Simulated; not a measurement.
Consider the cleavage of the Si–B bond: `N[SiH](O)BO` + CH₃SH → `CS[SiH](N)O` + `BO`.

Computed with an electronic-structure code on PBE0-D4/def2-TZVP structures; ΔE is electronic, products minus reactants. CCSD(T)/CBS is the MP2 limit (def2-TZVPP, def2-QZVPP) plus CCSD(T) − MP2 in def2-TZVPP, frozen cores. This one scheme is used for every species. DFT in def2-TZVPP. One conformer a species, not always the lowest.

`N[SiH](O)BO`:

Z-matrix (Å, degrees):
```
Si
O 1 1.660
B 1 2.030 2 109.1
N 1 1.717 2 116.9 3 121.4
H 1 1.485 2 103.9 3 -123.3
H 2 0.959 1 115.6 3 -33.0
O 3 1.358 1 116.6 2 30.0
H 3 1.206 1 124.9 2 -150.6
H 4 1.007 1 120.9 2 74.5
H 4 1.007 1 121.5 2 -74.5
H 7 0.962 3 113.9 1 179.3
```

CH₃SH:

Z-matrix (Å, degrees):
```
C
S 1 1.806
H 1 1.089 2 111.5
H 1 1.089 2 111.5 3 -123.8
H 1 1.090 2 106.2 3 118.1
H 2 1.342 1 97.1 3 61.9
```

`CS[SiH](N)O`:

Z-matrix (Å, degrees):
```
C
S 1 1.817
H 1 1.088 2 110.5
H 1 1.090 2 111.0 3 122.3
H 1 1.089 2 106.8 3 -119.1
Si 2 2.118 1 101.2 3 -56.4
O 6 1.646 2 104.7 1 43.8
N 6 1.703 2 110.1 1 166.3
H 6 1.487 2 113.1 1 -75.9
H 7 0.959 6 116.1 2 -179.2
H 8 1.006 6 120.3 2 104.9
H 8 1.007 6 122.0 2 -46.8
```

`BO`:

Z-matrix (Å, degrees):
```
B
O 1 1.348
H 1 1.196 2 116.8
H 1 1.202 2 120.7 3 -180.0
H 2 0.961 1 113.5 3 180.0
```

CCSD(T)/CBS gives -24.0 kcal/mol.

Task: Another level gave -24.4 kcal/mol. Which?
A. MP2/def2-TZVPP
B. SCS-MP2/def2-TZVPP
C. PBE-D4/def2-TZVPP
D. B2PLYP/def2-TZVPP

Result: B. SCS-MP2/def2-TZVPP -24.4, PBE-D4 -22.1, B2PLYP -23.5, MP2/def2-TZVPP -25.6 kcal/mol.

Largest T1 diagnostic among the species: 0.014.

The D4 term adds −1.6 kcal/mol with B3LYP and −0.8 kcal/mol with PBE0; it sums over pairs of atoms, weighted by their polarisabilities, and B3LYP, whose exchange is more repulsive, gets the larger term. From PBE to PBE0 (25 % exact exchange), in def2-TZVPP and without D4, ΔE moves by −1.2 kcal/mol.

B3LYP here is the variant with VWN-RPA as its local correlation; programs differ in this.

CCSD(T)/CBS has its own doubt, a few kJ/mol and more with outer-core shells, so smaller differences from it don't rank the levels.

Wall-clock times of runs on species here (5 to 12 atoms): PBE-D4/def2-TZVPP single point (4 runs), 0.4 to 3 s each on 2 to 4 threads; PBE0-D4/def2-TZVPP single point (4 runs), 0.35 to 3.9 s each on 2 to 4 threads; PBE0-D4/def2-TZVP vibrational analysis (2 runs), 7.5 to 13 s each on 2 to 4 threads; MP2/def2-QZVPP single point (2 runs), 23 to 33 s each on 4 threads; PBE0-D4/def2-TZVP relaxation (4 runs), 2.7 to 98 s each on 2 to 4 threads; CCSD(T)/def2-TZVPP single point (4 runs), 1.4 s to 4 min each on 2 to 4 threads. They ran on Arm Neoverse V1 or Intel Xeon 6975P-C (where recorded). Some hosts were shared, so the times are rough. The program was a development build.
